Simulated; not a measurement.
(H2Al-mu-OMe)2 (C2H10Al2O2). Charge 0, multiplicity 1. Geometry PBE-D4/def2-SVP, basis def2-TZVP.

```xyz
16

Al    0.671   -1.248    0.224
H     0.804   -2.286   -0.989
H     1.263   -1.562    1.679
O    -1.033   -0.476    0.444
C    -2.038   -0.844    1.387
Al   -0.670    1.248   -0.223
H    -0.802    2.284    0.992
H    -1.262    1.561   -1.677
O     1.034    0.475   -0.443
C     2.037    0.845   -1.388
H    -1.626   -1.564    2.125
H    -2.900   -1.315    0.870
H    -2.394    0.051    1.940
H     2.853    1.405   -0.887
H     1.598    1.484   -2.184
H     2.464   -0.060   -1.869
```

```
run  HOMO (eV)  LUMO (eV)
  A      -9.92       1.05
  B      -6.39      -1.24
  C      -7.68      -0.45
  D      -6.36      -1.09
  E     -10.43       1.57
  F      -6.71      -0.85
```

LC-ωPBE has ω = 0.4 bohr⁻¹.

Q: The runs used LC-ωPBE, PBE, PBE0, r2SCAN, revPBE, ωB97M-V. Estimate which is which.

A: A ωB97M-V (range-separated); B PBE (0 % exact exchange); C PBE0 (25 % exact exchange); D revPBE (0 % exact exchange); E LC-ωPBE (range-separated); F r2SCAN (0 % exact exchange). Exact exchange lowers occupied and raises empty levels; among semilocal functionals meta-GGAs tend to open the gap a little, and such runs are hard to tell apart. The gap grows from 5.15 eV (PBE) to 12.00 eV (LC-ωPBE).

Time and hardware: 6 timed runs behind this (inputs of 16 atoms) needed 1.1 to 3.8 s of wall time each (median 1.4 s), on 4 threads of AMD EPYC 9R45. For example: LC-wPBE/def2-TZVP single point, 1.3 s; PBE-D4/def2-TZVP single point, 1.3 s; wB97M-V/def2-TZVP single point, 3.8 s. Each time covers all that its run computed. The hosts were shared with other jobs. The program was a development build.
